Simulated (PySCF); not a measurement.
**Energy profile**

The step: BH₂Cl ([BH2][Cl]) + CH₄O ([CH3][OH]) → CH₅BO ([BH2][O][CH3]) + HCl; bonds formed: Cl2–H5; dative contacts that become bonds: B1–O6; bonds broken: B1–Cl2, H5–O6 (atoms numbered as in the saddle structure below).

| atom | x (Å) | y (Å) | z (Å) |
| --- | --- | --- | --- |
| B1 | -0.8251 | -0.4114 | -0.8288 |
| Cl2 | -0.1805 | 1.5919 | -1.7291 |
| H3 | -0.0514 | -1.2105 | -1.2601 |
| H4 | -1.9795 | -0.3894 | -1.1097 |
| H5 | -0.3174 | 1.2259 | -0.2904 |
| O6 | -0.5028 | 0.1943 | 0.4607 |
| C7 | 0.7344 | -0.1801 | 1.0691 |
| H8 | 1.5691 | 0.0051 | 0.3883 |
| H9 | 0.7015 | -1.2389 | 1.3250 |
| H10 | 0.8518 | 0.4132 | 1.9749 |

Electronic energies by CCSD(T) at an estimated basis limit (MP2 extrapolated from triple and quadruple zeta, plus CCSD(T) − MP2 in triple zeta), on PBE0-D4/def2-TZVP structures; CH6BClO, singlet; no counterpoise correction. PySCF 2.14 with density fitting (its default auxiliary sets; JK sets also for MP2 and CCSD(T)); basis: def2-TZVPP and def2-QZVPP; cores frozen in the correlated methods. Extrapolation: Hartree–Fock as exp(−7.88 √X), correlation as X^−2.97.

Question: Give the profile in kJ/mol, counted from the separated reactants. (An estimate is asked for; the value comes from the calculation.)

Answer: Computed:
```tsv
point	kJ/mol
separated: BH2Cl (linked as [BH2][Cl]; B1, Cl2, H3, H4; singlet) + CH4O (linked as [CH3][OH]; H5, O6, C7, H8, H9, H10; singlet)	0.0
start structure	-78.5
saddle	11.3
end structure	-76.5
separated: CH5BO (linked as [BH2][O][CH3]; B1, H3, H4, O6, C7, H8, H9, H10; singlet) + HCl (Cl2, H5; singlet)	-54.8
```

The T1 diagnostic stays at or below 0.014.

The step is the kind of ligand exchange by which a precursor binds to a hydroxyl group, or is hydrolysed, in atomic layer deposition of oxides.

For scale, one of the runs: CCSD(T)/def2-TZVPP, 219 basis functions, launched by `OMP_NUM_THREADS=4 python run.py`. Hardware: 4 CPU threads of an Arm Neoverse V1, shared host. Wall time 10 min; peak host memory 3.5 GiB.
